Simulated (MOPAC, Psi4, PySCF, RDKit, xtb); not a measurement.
Conformational energy of C₁₂H₁₂Si, SMILES [SiH3]c1cccc(-c2ccccc2)c1. Scanned: dihedral C5–C6–C7–C8; all other coordinates were relaxed at GFN2-xTB. Points at φ and −φ are mirror images.

Geometry of the scan point at 120° (Å):
```
25

Si    -3.9178    -1.1032     0.4969
C     -2.4693     0.0455     0.1203
C     -2.6950     1.3831    -0.1958
C     -1.6440     2.2388    -0.4707
C     -0.3421     1.7717    -0.4393
C     -0.0875     0.4388    -0.1354
C      1.2990    -0.0570    -0.0635
C      1.7888    -0.6049     1.1176
C      3.0996    -1.0383     1.1973
C      3.9372    -0.9264     0.1002
C      3.4598    -0.3745    -1.0768
C      2.1511     0.0653    -1.1564
C     -1.1549    -0.4042     0.1524
H     -3.4013    -2.4377     0.8040
H     -4.8030    -1.1622    -0.6697
H     -4.6631    -0.5769     1.6442
H     -3.7090     1.7572    -0.2231
H     -1.8376     3.2759    -0.7059
H      0.4835     2.4378    -0.6465
H      1.1350    -0.6860     1.9745
H      3.4709    -1.4607     2.1198
H      4.9607    -1.2660     0.1632
H      4.1108    -0.2836    -1.9343
H      1.7763     0.4953    -2.0745
H     -0.9503    -1.4387     0.3931
```

- MMFF94 // GFN2-xTB (RDKit)
- PBE/def2-SVP // GFN2-xTB (Psi4)
- PBE-D3(BJ)/def2-SVP // GFN2-xTB (Psi4)
- PM7, restricted, heats of formation // GFN2-xTB (MOPAC)
- GFN1-xTB // GFN2-xTB (xtb)
- RKS-B3LYP/6-31G* = PySCF with restricted B3LYP/6-31G*, spherical d, density fitting // GFN2-xTB
- RKS-BP86/6-31G* = restricted BP86/6-31G*, spherical d, density fitting // GFN2-xTB run with PySCF 2.14.0

Least-squares fit of E(φ) = a0 + Σ (a_n cos nφ + b_n sin nφ), n = 1 to 4, to the 18 scan points, in kcal/mol above the lowest point of each profile (levels whose profile four harmonics don't fit are not listed):

```tsv
method	a0	a1	b1	a2	b2	a3	b3	a4	b4	rms of fit
MMFF94	1.30	-0.01	0.00	1.94	0.00	0.00	0.00	1.13	0.00	0.25
PBE/def2-SVP	1.00	0.00	0.00	-0.87	0.00	0.00	0.00	0.89	0.00	0.07
PBE-D3(BJ)/def2-SVP	1.04	0.00	0.00	-0.93	0.00	0.00	0.00	0.92	0.00	0.07
PM7	0.86	0.00	0.00	1.31	0.00	0.00	0.00	0.77	0.00	0.16
GFN1-xTB	0.86	0.00	0.00	-0.07	0.00	0.00	0.00	0.88	0.00	0.13
RKS-B3LYP/6-31G*	1.11	0.00	0.00	-0.44	0.00	0.00	0.00	1.08	0.00	0.16
RKS-BP86/6-31G*	1.12	0.00	0.00	-0.67	0.00	0.00	0.00	1.06	0.00	0.15
```

MMFF94 has few fitted parameters for silicon.
